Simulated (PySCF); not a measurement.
## The 22-electron isoelectronic series, spin-free X2C

All values are computed (PySCF 2.14, energy differences of UHF-based or UKS calculations, no spin-orbit coupling). Each ion has its own even-tempered basis scaled to its charge (21s14p11d5f5g for the first); frozen: [Ne]. Ionisation energies in eV, correlation energies of the ion in mhartree.

```tsv
ion	configuration	UHF	LDA	PBE	PBE0	r2SCAN	MP2 (outer shells)	E_corr MP2	NIST (with spin-orbit, Breit and QED)
Cr(2+)	[Ar] 3d4 (5D)	29.676	31.941	31.511	31.306	31.057	31.139	-426.1	30.959 ± 0.025
Tc(21+)	[Ar] 3d4 (5D)	967.80	968.56	967.76	968.22	967.66	968.54	-462.0	968 ± 4 (t)
In(27+)	[Ar] 3d4 (5D)	1495.4	1495.8	1494.9	1495.5	1494.9	1496.0	-470.0	1496 ± 4 (t)
Cs(33+)	[Ar] 3d4 (5D)	2133.4	2133.4	2132.5	2133.2	2132.4	2133.9	-477.5	2137 ± 5 (t)
Pm(39+)	[Ar] 3d4 (5D)	2882.2	2881.8	2880.8	2881.7	2880.8	2882.7	-484.8	2892 ± 4 (t)
Ho(45+)	[Ar] 3d4 (5D)	3742.5	3741.6	3740.6	3741.6	3740.6	3742.9	-490.2	3760 ± 4 (t)
Ta(51+)	[Ar] 3d4 (5D)	4715.0	4713.7	4712.7	4713.8	4712.7	4715.4	-496.0	4745 ± 4 (t)
Au(57+)	[Ar] 3d4 (5D)	5800.7	5798.9	5797.9	5799.1	5797.9	5801.1	-499.3	5846 ± 6 (t)
Pa(69+)	[Ar] 3d4 (5D)	8315.9	8313.1	8312.1	8313.5	8312.2	8316.3	-509.2	8410 ± 50 (t)
Bk(75+)	[Ar] 3d4 (5D)	9747.9	9744.7	9743.6	9745.2	9743.8	9748.4	-513.2	9880 ± 100 (t)
Lr(81+)	[Ar] 3d4 (5D)	11298.1	11294.3	11293.3	11295.0	11293.5	11298.6	-516.6	11470 ± 160 (t)
Mt(87+)	[Ar] 3d4 (5D)	12968.0	12963.7	12962.7	12964.5	12963.0	12968.5	-521.9	13200 ± 250 (t)
```

Problem. Interpolate the row of At(63+).

Solution. configuration [Ar] 3d4 (5D); UHF 7000.6; LDA 6998.3; PBE 6997.2; PBE0 6998.6; r2SCAN 6997.4; MP2 (outer shells) 7000.9; E_corr MP2 -504.3; NIST (with spin-orbit, Breit and QED) 7068 ± 19 (t).

Each ion has its own basis, which adds noise of up to about 0.1 % along the series.

NIST values marked (s) are semi-empirical, (t) theoretical. Open shells are high-spin determinants of the terms that Hund's rules give; for the heavier ions, far from LS coupling, these are not the ground levels.

Spin-orbit coupling of the open shells is absent from the calculated values and included in NIST's; it grows fast with Z.
